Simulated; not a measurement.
Consider the ligand exchange at a B–N bond: `BN(B)[SiH2]F` + `N[SiH2]CO` → `BN[SiH2]CO` + `BN[SiH2]F`.

Isolated molecules relaxed with PBE0-D4/def2-TZVP; ΔE leaves out vibrations. CCSD(T)/CBS adds triple-zeta CCSD(T) − MP2 to the extrapolated MP2 energy (def2 sets, frozen cores). Functionals use def2-TZVPP. One conformer a species, not always the lowest.

`BN(B)[SiH2]F`:

```xyz
11

B    -0.458    0.075   -1.519
N    -0.014   -0.214   -0.190
B     0.091   -1.564    0.270
Si    0.326    1.102    0.909
F    -1.015    1.504    1.673
H    -0.704   -0.826   -2.263
H    -0.576    1.217   -1.863
H     0.424   -1.773    1.402
H    -0.156   -2.459   -0.480
H     1.305    0.656    1.921
H     0.777    2.280    0.141
```

`N[SiH2]CO`:

```xyz
11

N    -1.268    0.044   -0.915
Si   -0.576    0.104    0.673
C     1.286    0.101    0.386
O     1.618   -0.854   -0.610
H    -2.097   -0.511   -1.062
H    -1.306    0.880   -1.477
H    -1.030   -1.134    1.358
H    -0.972    1.294    1.483
H     1.635    1.107    0.104
H     1.823   -0.165    1.301
H     0.888   -0.866   -1.242
```

`BN[SiH2]CO`:

Z-matrix (Å, degrees):
```
Si
N 1 1.749
C 1 1.886 2 112.1
H 1 1.489 2 109.8 3 -119.0
H 1 1.486 2 107.8 3 121.9
B 2 1.398 1 124.8 3 70.9
H 2 1.010 1 117.4 3 -107.7
O 3 1.423 1 111.0 2 -172.6
H 3 1.093 1 110.2 2 69.8
H 3 1.099 1 110.8 2 -47.7
H 6 1.201 2 118.4 1 1.7
H 6 1.197 2 120.4 1 -178.4
H 8 0.961 3 108.4 1 61.7
```

`BN[SiH2]F`:

Z-matrix (Å, degrees):
```
Si
N 1 1.727
F 1 1.598 2 110.7
H 1 1.480 2 109.5 3 -116.8
H 1 1.475 2 108.4 3 118.5
B 2 1.404 1 125.5 3 -100.6
H 2 1.011 1 117.4 3 78.3
H 6 1.197 2 118.6 1 -0.9
H 6 1.196 2 119.8 1 179.4
```

```
             level  ΔE (kJ/mol)  difference from CCSD(T)/CBS
           PBE0-D4        -47.7                         -2.7
           ωB97M-V        -46.6                         -1.6
            B2PLYP        -49.4                         -4.4
               PBE        -53.2                         -8.2
            r2SCAN        -49.8                         -4.8
     HF/def2-TZVPP        -45.7                         -0.7
CCSD(T)/def2-TZVPP        -46.5                         -1.5
    MP2/def2-QZVPP        -43.4                          1.6
     MP2/CBS(def2)        -42.8                          2.2
    CCSD/CBS(def2)        -44.8                          0.2
       CCSD(T)/CBS        -45.0                            0
```

Largest T1 diagnostic among the species: 0.012.

The D4 term adds +3.2 kJ/mol with B3LYP and +1.5 kJ/mol with PBE0; it sums over pairs of atoms, weighted by their polarisabilities, and B3LYP, whose exchange is more repulsive, gets the larger term. From PBE to PBE0 (25 % exact exchange), in def2-TZVPP and without D4, ΔE moves by +3.9 kJ/mol.

CCSD(T)/CBS has its own doubt, a few kJ/mol and more with outer-core shells, so smaller differences from it don't rank the levels.

B3LYP here is the variant with VWN-RPA as its local correlation; programs differ in this.

Wall times of runs on species here (9 to 13 atoms): PBE0-D4/def2-TZVPP single point (4 runs), 2.3 to 4.1 s each; B97M-V/def2-TZVPP single point (3 runs), 7.5 to 14 s each; wB97M-V/def2-TZVPP single point (4 runs), 9.5 to 17 s each; PBE0-D4/def2-TZVP relaxation (4 runs), 29 to 45 s each; PBE0-D4/def2-TZVP vibrational analysis (3 runs), 92 s to 3.1 min each; CCSD(T)/def2-TZVPP single point (4 runs), 65 s to 7.9 min each. They ran on 2 to 4 threads of various AMD EPYC and Arm Neoverse processors. The hosts were shared with other jobs. The program was a development build.
